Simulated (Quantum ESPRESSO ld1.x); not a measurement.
Input file for ld1.x (Quantum ESPRESSO 7.5):

```
 &input
    atom='Rn',
    iswitch=1,
    rel=2,
    dft='HCTH',
    config='[Xe] 4f14 5d8 6s2 6p5 6d2 7s0 5f0 7p0 7d0',
    rel_dist='average',
    verbosity='high',
    lsmall=.true.,
    prefix='ld1',
    max_out_wfc=37,
    file_charge='ld1.rho',
 /
```

Command: `OMP_NUM_THREADS=1 ld1.x < ld1.in > ld1.out`

It prints:

```
     Program LD1 v.7.5 starts

     --------------------------- All-electron run ----------------------------

     dirac relativistic calculation

     atomic number is 86.00
     dft =HCTH   lsd =0 sic =0 latt =0  beta=0.20 tr2=1.0E-14
     Exchange-correlation= HCTH
                           (   0   0   5   5   0   0   0)
     mesh =2133 r(mesh) =  99.64887 a.u. xmin = -8.00 dx = 0.00800
     1 Ry =  13.60569312 eV, c = 137.03599908

     n l j   nl                  e(Ry)          e(Ha)          e(eV)
     Spin orbit split results
     1 0 0.5 1S 1( 2.00)   -7236.909803038   -3618.454901519 -98463.1739389
     2 0 0.5 2S 1( 2.00)   -1319.514664837    -659.757332418 -17952.9116011
     2 1 0.5 2P 1( 2.00)   -1269.569443249    -634.784721625 -17273.3722432
     2 1 1.5 2P 1( 4.00)   -1067.397557094    -533.698778547 -14522.6836021
     3 0 0.5 3S 1( 2.00)    -325.510279669    -162.755139834  -4428.7929736
     3 1 0.5 3P 1( 2.00)    -302.904797644    -151.452398822  -4121.2297222
     3 1 1.5 3P 1( 4.00)    -257.140199706    -128.570099853  -3498.5706468
     4 0 0.5 4S 1( 2.00)     -79.371945968     -39.685972984  -1079.9103394
     4 1 0.5 4P 1( 2.00)     -69.414168846     -34.707084423   -944.4278797
     4 1 1.5 4P 1( 4.00)     -57.879874117     -28.939937059   -787.4958052
     3 2 1.5 3D 1( 4.00)    -220.586022849    -110.293011425  -3001.2257341
     3 2 2.5 3D 1( 6.00)    -210.987821092    -105.493910546  -2870.6355465
     5 0 0.5 5S 1( 2.00)     -16.942607311      -8.471303655   -230.5159158
     5 1 0.5 5P 1( 2.00)     -13.298798907      -6.649399454   -180.9393768
     5 1 1.5 5P 1( 4.00)     -10.815950775      -5.407975387   -147.1585071
     4 2 1.5 4D 1( 4.00)     -41.796495459     -20.898247730   -568.6702908
     4 2 2.5 4D 1( 6.00)     -39.642223849     -19.821111925   -539.3599324
     4 3 2.5 4F 1( 6.00)     -18.595680711      -9.297840356   -253.0071252
     4 3 3.5 4F 1( 8.00)     -18.072396795      -9.036198398   -245.8874848
     5 2 1.5 5D 1( 3.20)      -5.520484167      -2.760242083    -75.1100135
     5 2 2.5 5D 1( 4.80)      -5.165340605      -2.582670303    -70.2780392
     6 0 0.5 6S 1( 2.00)      -2.947535113      -1.473767556    -40.1032582
     6 1 0.5 6P 1( 1.67)      -1.958079203      -0.979039601    -26.6410247
     6 1 1.5 6P 1( 3.33)      -1.567521765      -0.783760882    -21.3272201
     6 2 1.5 6D 1( 0.80)      -0.503286801      -0.251643400     -6.8475658
     6 2 2.5 6D 1( 1.20)      -0.476689062      -0.238344531     -6.4856851
     7 0 0.5 7S 1( 0.00)      -0.571929035      -0.285964517     -7.7814909
     5 3 2.5 5F 1( 0.00)      -0.290298667      -0.145149334     -3.9497146
     5 3 3.5 5F 1( 0.00)      -0.271299202      -0.135649601     -3.6912137
     7 1 0.5 7P 1( 0.00)      -0.385072495      -0.192536247     -5.2391782
     7 1 1.5 7P 1( 0.00)      -0.339912161      -0.169956081     -4.6247406
     7 2 1.5 7D 1( 0.00)      -0.146335661      -0.073167831     -1.9909981
     7 2 2.5 7D 1( 0.00)      -0.141279692      -0.070639846     -1.9222081
     Averaged results
     1 0     1S 1( 2.00)   -7236.909803038   -3618.454901519 -98463.1739389
     2 0     2S 1( 2.00)   -1319.514664837    -659.757332418 -17952.9116011
     2 1     2P 1( 6.00)   -1134.788185813    -567.394092906 -15439.5798158
     3 0     3S 1( 2.00)    -325.510279669    -162.755139834  -4428.7929736
     3 1     3P 1( 6.00)    -272.395065685    -136.197532843  -3706.1236719
     4 0     4S 1( 2.00)     -79.371945968     -39.685972984  -1079.9103394
     4 1     4P 1( 6.00)     -61.724639027     -30.862319513   -839.8064967
     3 2     3D 1(10.00)    -214.827101795    -107.413550897  -2922.8716215
     5 0     5S 1( 2.00)     -16.942607311      -8.471303655   -230.5159158
     5 1     5P 1( 6.00)     -11.643566819      -5.821783409   -158.4187970
     4 2     4D 1(10.00)     -40.503932493     -20.251966247   -551.0840758
     4 3     4F 1(14.00)     -18.296661331      -9.148330665   -248.9387592
     5 2     5D 1( 8.00)      -5.307398030      -2.653699015    -72.2108289
     6 0     6S 1( 2.00)      -2.947535113      -1.473767556    -40.1032582
     6 1     6P 1( 5.00)      -1.697707577      -0.848853789    -23.0984883
     6 2     6D 1( 2.00)      -0.487328158      -0.243664079     -6.6304374
     7 0     7S 1( 0.00)      -0.571929035      -0.285964517     -7.7814909
     5 3     5F 1( 0.00)      -0.279441830      -0.139720915     -3.8019998
     7 1     7P 1( 0.00)      -0.354965606      -0.177482803     -4.8295531
     7 2     7D 1( 0.00)      -0.143302080      -0.071651040     -1.9497241

     final scf error:  2.8E-15 reached in  22 iterations

     Etot =  -47260.365960 Ry,  -23630.182980 Ha, -643010.036127 eV

     Ekin =   56096.689146 Ry,   28048.344573 Ha,  763234.337739 eV
     Encl = -120326.439159 Ry,  -60163.219579 Ha,-1637124.605780 eV
     Eh   =   17843.356215 Ry,    8921.678107 Ha,  242771.228945 eV
     Exc  =    -873.972162 Ry,    -436.986081 Ha,  -11890.997032 eV

     normalization and overlap integrals

     s(1S/1S) =  1.000000  <r> =   0.0150  <r2> =    0.0003  r(max) =   0.0091
     LC norm =  0.89090062 + SC norm =  0.10909938 =  1.00000000
     s(1S/2S) = -0.000000
     s(1S/3S) = -0.000000
     s(1S/4S) =  0.000000
     s(1S/5S) =  0.000000
     s(1S/6S) =  0.000000
     s(1S/7S) =  0.000000
     s(2S/2S) =  1.000000  <r> =   0.0625  <r2> =    0.0047  r(max) =   0.0536
     LC norm =  0.97461599 + SC norm =  0.02538401 =  1.00000000
     s(2S/3S) =  0.000000
     s(2S/4S) =  0.000000
     s(2S/5S) =  0.000000
     s(2S/6S) =  0.000000
     s(2S/7S) =  0.000000
     s(2P/2P) =  1.000000  <r> =   0.0510  <r2> =    0.0033  r(max) =   0.0395
     LC norm =  0.97452125 + SC norm =  0.02547875 =  1.00000000
     s(2P/3P) =  0.000000
     s(2P/4P) =  0.000000
     s(2P/5P) =  0.000000
     s(2P/6P) =  0.000000
     s(2P/7P) =  0.000000
     s(2P/2P) =  1.000000  <r> =   0.0604  <r2> =    0.0045  r(max) =   0.0472
     LC norm =  0.97791825 + SC norm =  0.02208175 =  1.00000000
     s(2P/3P) =  0.000000
     s(2P/4P) =  0.000000
     s(2P/5P) =  0.000000
     s(2P/6P) =  0.000000
     s(2P/7P) =  0.000000
     s(3S/3S) =  1.000000  <r> =   0.1625  <r2> =    0.0304  r(max) =   0.1504
     LC norm =  0.99138277 + SC norm =  0.00861723 =  1.00000000
     s(3S/4S) =  0.000000
     s(3S/5S) =  0.000000
     s(3S/6S) =  0.000000
     s(3S/7S) =  0.000000
     s(3P/3P) =  1.000000  <r> =   0.1532  <r2> =    0.0275  r(max) =   0.1400
     LC norm =  0.99143369 + SC norm =  0.00856631 =  1.00000000
     s(3P/4P) =  0.000000
     s(3P/5P) =  0.000000
     s(3P/6P) =  0.000000
     s(3P/7P) =  0.000000
     s(3P/3P) =  1.000000  <r> =   0.1703  <r2> =    0.0337  r(max) =   0.1566
     LC norm =  0.99242935 + SC norm =  0.00757065 =  1.00000000
     s(3P/4P) = -0.000000
     s(3P/5P) = -0.000000
     s(3P/6P) =  0.000000
     s(3P/7P) =  0.000000
     s(4S/4S) =  1.000000  <r> =   0.3561  <r2> =    0.1433  r(max) =   0.3374
     LC norm =  0.99696058 + SC norm =  0.00303942 =  1.00000000
     s(4S/5S) =  0.000000
     s(4S/6S) =  0.000000
     s(4S/7S) =  0.000000
     s(4P/4P) =  1.000000  <r> =   0.3559  <r2> =    0.1443  r(max) =   0.3348
     LC norm =  0.99705874 + SC norm =  0.00294126 =  1.00000000
     s(4P/5P) =  0.000000
     s(4P/6P) =  0.000000
     s(4P/7P) =  0.000000
     s(4P/4P) =  1.000000  <r> =   0.3911  <r2> =    0.1738  r(max) =   0.3685
     LC norm =  0.99744462 + SC norm =  0.00255538 =  1.00000000
     s(4P/5P) =  0.000000
     s(4P/6P) =  0.000000
     s(4P/7P) =  0.000000
     s(3D/3D) =  1.000000  <r> =   0.1474  <r2> =    0.0255  r(max) =   0.1212
     LC norm =  0.99253269 + SC norm =  0.00746731 =  1.00000000
     s(3D/4D) =  0.000000
     s(3D/5D) =  0.000000
     s(3D/6D) =  0.000000
     s(3D/7D) =  0.000000
     s(3D/3D) =  1.000000  <r> =   0.1525  <r2> =    0.0272  r(max) =   0.1251
     LC norm =  0.99279187 + SC norm =  0.00720813 =  1.00000000
     s(3D/4D) =  0.000000
     s(3D/5D) =  0.000000
     s(3D/6D) =  0.000000
     s(3D/7D) =  0.000000
     s(5S/5S) =  1.000000  <r> =   0.7636  <r2> =    0.6519  r(max) =   0.7158
     LC norm =  0.99909838 + SC norm =  0.00090162 =  1.00000000
     s(5S/6S) =  0.000000
     s(5S/7S) =  0.000000
     s(5P/5P) =  1.000000  <r> =   0.8027  <r2> =    0.7237  r(max) =   0.7450
     LC norm =  0.99918498 + SC norm =  0.00081502 =  1.00000000
     s(5P/6P) =  0.000000
     s(5P/7P) =  0.000000
     s(5P/5P) =  1.000000  <r> =   0.8825  <r2> =    0.8744  r(max) =   0.8201
     LC norm =  0.99930633 + SC norm =  0.00069367 =  1.00000000
     s(5P/6P) =  0.000000
     s(5P/7P) =  0.000000
     s(4D/4D) =  1.000000  <r> =   0.3916  <r2> =    0.1769  r(max) =   0.3569
     LC norm =  0.99764600 + SC norm =  0.00235400 =  1.00000000
     s(4D/5D) =  0.000000
     s(4D/6D) =  0.000000
     s(4D/7D) =  0.000000
     s(4D/4D) =  1.000000  <r> =   0.4026  <r2> =    0.1868  r(max) =   0.3656
     LC norm =  0.99774272 + SC norm =  0.00225728 =  1.00000000
     s(4D/5D) = -0.000000
     s(4D/6D) = -0.000000
     s(4D/7D) = -0.000000
     s(4F/4F) =  1.000000  <r> =   0.4025  <r2> =    0.1917  r(max) =   0.3191
     LC norm =  0.99808963 + SC norm =  0.00191037 =  1.00000000
     s(4F/5F) =  0.000000
     s(4F/4F) =  1.000000  <r> =   0.4082  <r2> =    0.1971  r(max) =   0.3216
     LC norm =  0.99812888 + SC norm =  0.00187112 =  1.00000000
     s(4F/5F) = -0.000000
     s(5D/5D) =  1.000000  <r> =   1.0201  <r2> =    1.1843  r(max) =   0.9027
     LC norm =  0.99948018 + SC norm =  0.00051982 =  1.00000000
     s(5D/6D) =  0.000000
     s(5D/7D) =  0.000000
     s(5D/5D) =  1.000000  <r> =   1.0502  <r2> =    1.2554  r(max) =   0.9321
     LC norm =  0.99950625 + SC norm =  0.00049375 =  1.00000000
     s(5D/6D) = -0.000000
     s(5D/7D) = -0.000000
     s(6S/6S) =  1.000000  <r> =   1.7217  <r2> =    3.3121  r(max) =   1.5678
     LC norm =  0.99979110 + SC norm =  0.00020890 =  1.00000000
     s(6S/7S) =  0.000000
     s(6P/6P) =  1.000000  <r> =   1.9507  <r2> =    4.2776  r(max) =   1.7396
     LC norm =  0.99983789 + SC norm =  0.00016211 =  1.00000000
     s(6P/7P) =  0.000000
     s(6P/6P) =  1.000000  <r> =   2.1802  <r2> =    5.3474  r(max) =   1.9303
     LC norm =  0.99986972 + SC norm =  0.00013028 =  1.00000000
     s(6P/7P) = -0.000000
     s(6D/6D) =  1.000000  <r> =   3.3971  <r2> =   13.3866  r(max) =   2.7228
     LC norm =  0.99994705 + SC norm =  0.00005295 =  1.00000000
     s(6D/7D) = -0.000000
     s(6D/6D) =  1.000000  <r> =   3.5342  <r2> =   14.4859  r(max) =   2.8339
     LC norm =  0.99995118 + SC norm =  0.00004882 =  1.00000000
     s(6D/7D) = -0.000000
     s(7S/7S) =  1.000000  <r> =   4.3362  <r2> =   21.0268  r(max) =   3.8407
     LC norm =  0.99996584 + SC norm =  0.00003416 =  1.00000000
     s(5F/5F) =  1.000000  <r> =   2.4154  <r2> =    7.8722  r(max) =   1.4589
     LC norm =  0.99987354 + SC norm =  0.00012646 =  1.00000000
     s(5F/5F) =  1.000000  <r> =   2.5362  <r2> =    8.7437  r(max) =   1.4943
     LC norm =  0.99988233 + SC norm =  0.00011767 =  1.00000000
     s(7P/7P) =  1.000000  <r> =   5.3042  <r2> =   31.3992  r(max) =   4.7287
     LC norm =  0.99997786 + SC norm =  0.00002214 =  1.00000000
     s(7P/7P) =  1.000000  <r> =   5.8076  <r2> =   37.5080  r(max) =   5.2891
     LC norm =  0.99998130 + SC norm =  0.00001870 =  1.00000000
     s(7D/7D) =  1.000000  <r> =   8.8751  <r2> =   89.5629  r(max) =   8.0177
     LC norm =  0.99998871 + SC norm =  0.00001129 =  1.00000000
     s(7D/7D) =  1.000000  <r> =   9.1063  <r2> =   94.4930  r(max) =   8.2125
     LC norm =  0.99998898 + SC norm =  0.00001102 =  1.00000000

     LC charge = 84.37094274 + SC charge =  0.62905726 = 85.00000000

     ------------------------ End of All-electron run ------------------------
```

Run on one thread of a shared host, so times are rough (Intel(R) Xeon(R) Processor @ 2.60GHz): 0.65 s of CPU time, 1.2 s wall, 22 iterations on 2133 mesh points.
